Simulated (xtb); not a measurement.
CH₂NO (SMILES N[C]=O), doublet, at a GFN2-xTB geometry; xtb with GFN2-xTB with ALPB(water).

Starting point, a job that works:

Input for xtb:
```
$ xtb mol.xyz --gfn 2 --chrg 0 --uhf 1 --alpb water --json

# file mol.xyz
5

O     -0.26239492     1.20792016    -0.01400583
C     -0.41467571     0.01679901     0.00061495
N      0.43485650    -0.99377497     0.01109142
H      0.09501155    -1.93993374     0.02313653
H      1.44820656    -0.86779678     0.00758046
```

It converges to -10.07378 Eh.

Edit:
```diff
-H      1.44820656    -0.86779678     0.00758046
+H     1.44820656   -0.86779678
```

Problem. What happens when this is run?

Solution. The z coordinate of atom 5 was lost. The program stops before any SCF cycle: `-1- Error: Could not parse coordinates from xyz file`.

Edit:
```diff
-$ xtb mol.xyz --gfn 2 --chrg 0 --uhf 1 --alpb water --json
+$ xtb mol.xyz --gfn 3 --chrg 0 --uhf 1 --alpb water --json
```

Problem. Predict the outcome of the edited job.

Solution. --gfn 3 names no method. The program accepts it and gives the same energy as the correct input, -10.07378 Eh, so here the slip does no harm.

Edit:
```diff
-$ xtb mol.xyz --gfn 2 --chrg 0 --uhf 1 --alpb water --json
+$ xtb mol.xyz --gfn 2 --chrg 0 --uhf 1 --alpb water --iterations 3 --json
```

Problem. Predict the outcome of the edited job.

Solution. --iterations 3 is too few SCF cycles. The run doesn't converge: `-1- scf: Self consistent charge iterator did not converge`.

Edit:
```diff
-O     -0.26239492     1.20792016    -0.01400583
-C     -0.41467571     0.01679901     0.00061495
-N      0.43485650    -0.99377497     0.01109142
-H      0.09501155    -1.93993374     0.02313653
-H      1.44820656    -0.86779678     0.00758046
+O    -0.49585454    2.28263828   -0.02646718
+C    -0.78362352    0.03174553    0.00116209
+N     0.82175969   -1.87796252    0.02095975
+H     0.17954581   -3.66594347    0.04372171
+H     2.73671377   -1.63989825    0.01432499
```

Problem. What does the program do after this edit?

Solution. Coordinates in bohr were typed where the program reads ångström. The run ends without an error, but with the wrong result: -9.31481 Eh against -10.07378 Eh for the correct input (476.3 kcal/mol). Signs: gap 0.39 eV in place of 2.69 eV; gradient norm 0.137 Eh/bohr in place of 0.037 Eh/bohr.
